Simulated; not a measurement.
Program: an electronic-structure code.

The input (input.yaml):

```yaml
crystal:
  periodic: [false, false, false]
  atoms:
    - { symbol: B, position_ang: [0.0, 0.0, 0.0] }
    - { symbol: H, position_ang: [0.0, 0.0, 1.54] }
    - { symbol: F, position_ang: [1.1431, 0.0, -0.66] }
    - { symbol: F, position_ang: [-1.1431, 0.0, -0.66] }
    - { symbol: Cl, position_ang: [0.0903, -2.0478, 0.6811] }
    - { symbol: H, position_ang: [0.0386, -0.8759, 1.6586] }
basis:
  gaussian: { orbitals: "6-31G*" }
hamiltonian:
  xc: b3lyp
  dispersion: d4
neb:
  order_check: false
  images: 9
  f_tol: 0.03
  max_iterations: 8
  final_atoms:
    - { symbol: H, position_ang: [0.0386, -0.8759, 1.6586] }
    - { symbol: Cl, position_ang: [0.0903, -2.0478, 0.6811] }
    - { symbol: F, position_ang: [-1.1431, 0.0, -0.66] }
    - { symbol: F, position_ang: [1.1431, 0.0, -0.66] }
    - { symbol: H, position_ang: [0.0, 0.0, 1.54] }
    - { symbol: B, position_ang: [0.0, 0.0, 0.0] }
  initial_path: idpp
```

Run as:

```bash
$ dft run input.yaml --threads 1 --pin off --max-ram 2048MiB --backend cpu --events-out ev --progress --plain --runs-dir out
```

Problem. What happens when this is run?

Solution. The program refused the input.

```
Error: 4 input errors — fix all and re-run
  1. invalid value for `neb.final_atoms`: atom 0 is H but atom 0 of crystal.atoms is B — the final endpoint must list the same atoms in the same order
  2. invalid value for `neb.final_atoms`: atom 1 is Cl but atom 1 of crystal.atoms is H — the final endpoint must list the same atoms in the same order
  3. invalid value for `neb.final_atoms`: atom 4 is H but atom 4 of crystal.atoms is Cl — the final endpoint must list the same atoms in the same order
  4. invalid value for `neb.final_atoms`: atom 5 is B but atom 5 of crystal.atoms is H — the final endpoint must list the same atoms in the same order
```

Timing: the B3LYP-D4/6-31G* path search behind this (6 atoms in its input) lasted 0.02 s of wall time on one thread of Intel Xeon Platinum 8375C (Ice Lake). The host was shared, so the time is rough. The program was a development build.
